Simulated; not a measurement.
The numbers below are computed, except where a source is named.
Exchange energies: the exact (Fock) value of the Kohn-Sham orbitals and density-functional approximations, in hartree. Species: Po5+ [Xe] 4f14 5d10 6s1; Ca [Ar] 4s2; Ag+ [Kr] 4d10; Po4+ [Hg]; Li+ [He]. Code: a radial shooting solver on a logarithmic mesh with Libxc functionals. Model: non-relativistic Kohn-Sham, PBE, spin-polarised, spherical densities, point nucleus. Every spin shell is full or empty, so the densities are truly spherical. Functionals are evaluated on that one density, not self-consistently.

functional      Po5+        Ca       Ag+      Po4+       Li+
exact       -371.770  -35.1892  -143.764  -372.051  -1.63932
LDA          -357.77   -32.598   -136.63   -358.11   -1.4115
PBE          -370.37   -35.019   -143.17   -370.71   -1.6170
PBEsol       -365.08   -34.044   -140.46   -365.41   -1.5446
revPBE       -370.69   -35.138   -143.38   -371.02   -1.6411
PW91         -371.79   -35.169   -143.78   -372.13   -1.6220
PW86         -370.12   -35.347   -143.55   -370.47   -1.6474
SOGGA        -365.05   -34.033   -140.44   -365.39   -1.5410
B86b         -371.62   -35.227   -143.79   -371.96   -1.6328
EV93         -369.74   -35.506   -143.43   -370.06   -1.7154
APBE         -372.51   -35.398   -144.25   -372.85   -1.6431
TPSS         -370.03   -35.249   -143.42   -370.35   -1.6452
SCAN         -371.86   -35.285   -144.04   -372.17   -1.6455
Tao-Mo       -368.56   -35.110   -142.65   -368.88   -1.6476
TASK         -365.13   -34.107   -140.51   -365.39   -1.6455

Run times: 5 timed runs behind this needed 0.12 to 0.41 s of wall time each (median 0.31 s), on one thread (processor not recorded).
